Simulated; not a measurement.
Q: All-electron atom: Mc I in [Rn] 5f14 6d10 7s2 7p3 (a chosen configuration; the ground configuration is not known). Method: Dirac Kohn-Sham, PBEsol, spin-unpolarised, spherical densities, finite nucleus; open shells are shared between the two j in proportion to 2j + 1; Fermi nuclear charge, rms radius 6.1 fm (estimated from 0.836 A^(1/3) + 0.57 fm); computed with a radial shooting solver on a logarithmic mesh with Libxc functionals.

Spin-orbit splittings of the eigenvalues, e(l+1/2) - e(l-1/2), with zeta = 2 splitting/(2l+1) and mean radii in bohr:

| shell | occ. | splitting (eV) | zeta (eV) | <r> j=l-1/2 | <r> j=l+1/2 |
|---|---|---|---|---|---|
| 2p | 6 | 12640 | 8428 | 0.02928 | 0.04325 |
| 3p | 6 | 3071 | 2047 | 0.09359 | 0.1185 |
| 3d | 10 | 505.8 | 202.3 | 0.1008 | 0.1074 |
| 4p | 6 | 882.7 | 588.5 | 0.2133 | 0.2584 |
| 4d | 10 | 138.1 | 55.25 | 0.2494 | 0.2612 |
| 4f | 14 | 41.00 | 11.71 | 0.2401 | 0.2455 |
| 5p | 6 | 258.1 | 172.0 | 0.4352 | 0.5224 |
| 5d | 10 | ? | ? | 0.5489 | 0.5741 |
| 5f | 14 | 7.941 | 2.269 | 0.6503 | 0.6656 |
| 6p | 6 | 57.52 | 38.35 | 0.9145 | 1.137 |
| 6d | 10 | 4.942 | 1.977 | 1.419 | 1.522 |
| 7p | 3 | 5.244 | 3.496 | 2.501 | 3.605 |

Estimate the 5d splitting.

A: 35.79 eV (zeta = 14.32 eV).

Time and hardware: the calculation behind this took 0.26 s (wall time) on one thread (processor not recorded).
